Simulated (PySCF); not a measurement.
## Spinor energies of Cf⁹²⁺ (californium, charge +92)

Start: [He] 2s2 2p2; 2p1/2 filled at m_j = -1/2, +1/2. Calculated with PySCF 2.14 in an uncontracted even-tempered set (16 s from 98 bohr⁻², ratio 2.4; 14 p from 130 bohr⁻², ratio 2.4; 5 d from 410 bohr⁻², ratio 2.6; 4 f from 610 bohr⁻², ratio 2.6): generalised Hartree-Fock with the X2C-1e Hamiltonian and a Gaussian nucleus; one run each with spin-orbit coupling (SO) switched off, then screened by Boettger's factors.

| spinor shell | electrons | ε, spin-free (eV) | ε, screened SO (eV) | weight of nominal j (screened SO) | rms radius, screened SO (bohr) |
| --- | --- | --- | --- | --- | --- |
| 1s1/2 | 2 | -148270.1 | -148026.1 | 1.000 | 0.0138 |
| 2s1/2 | 2 | -37083.9 | -37007.7 | 1.000 | 0.0546 |
| 2p1/2 | 2 | -32452.5 | -36547.6 | 1.000 | 0.0451 |

| quantity | spin-free | screened SO |
| --- | --- | --- |
| E (hartree) | -16407.07646 | -16713.15290 |
| M_J | 0 | 0 |
| ⟨J²⟩ | 2.000 | 0.000 |
| ⟨L²⟩ | 2.000 | 1.333 |
| ⟨S²⟩ | 2.000 | 1.333 |

Breit and QED terms are absent; they matter most for the inner s and p1/2 levels.

Densities and radii are taken from the X2C orbitals without a picture-change correction, which distorts them close to the nucleus.

Without spin-orbit coupling the j labels of p, d and f shells carry no meaning; the spin-free column gives the mean over the occupied spinors of each nl shell.

Cost: of two timed runs behind this, the shorter needed 3.2 s of wall time and the longer 5.7 s, on one thread of Intel Xeon 6975P-C. The hosts were shared with other jobs, which can slow a run. Work shared with other runs, such as the integrals, isn't counted.
